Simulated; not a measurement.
Reaction: CH4Si (methylidenesilane, SMILES C=[SiH2]) → CH3Si (SMILES [CH]=[SiH2], doublet) + H (doublet) (the C-H bond breaks)
Each species at its own B3LYP-D3(BJ)/def2-TZVP minimum.

Wanted: bond dissociation energy (enthalpy at 298 K, B3LYP-D3(BJ) rigid-rotor harmonic-oscillator terms), in kJ/mol. UHF or UKS for unpaired electrons; spin-orbit terms are left out. CBS(X,Y): correlation extrapolated as X^-3, Hartree-Fock from the larger set. A bracket is a step between two methods taken in the basis named. The functionals are non-relativistic, so their misses hold any scalar relativity. 'core' is core correlation in cc-pwCVTZ (1s frozen past Ne), 'X2C' scalar relativity in cc-pVTZ-DK, both at CCSD(T). Where a partner has so few electrons that a lower coupled-cluster level is exact, that level stands in. The restricted determinant of CH4Si (C=[SiH2], singlet) is unstable towards broken spin symmetry in at least one set run. The UHF reference of CH3Si ([CH]=[SiH2], doublet) is spin-contaminated (<S^2> up to 0.40 over the pure value in the sets run).

CCSD(T)/CBS(cc-pV(T+d)Z,cc-pV(Q+d)Z) + [CCSDT(Q) - CCSD(T)]/cc-pV(T+d)Z + core + X2C gives 453.5 kJ/mol.

Q: What does PBE/def2-TZVPD give here, and how do the other levels compare?

A: PBE gives 440.0 kJ/mol, 13.5 kJ/mol below it. Differences of the others: r2SCAN/def2-TZVPD -20.6; B3LYP/def2-TZVPD -8.2; PBE0/def2-TZVPD -14.8; wB97M-V/def2-TZVPD -1.4; CCSD(T)/CBS(cc-pV(T+d)Z,cc-pV(Q+d)Z) + core + X2C 3.5 kJ/mol.
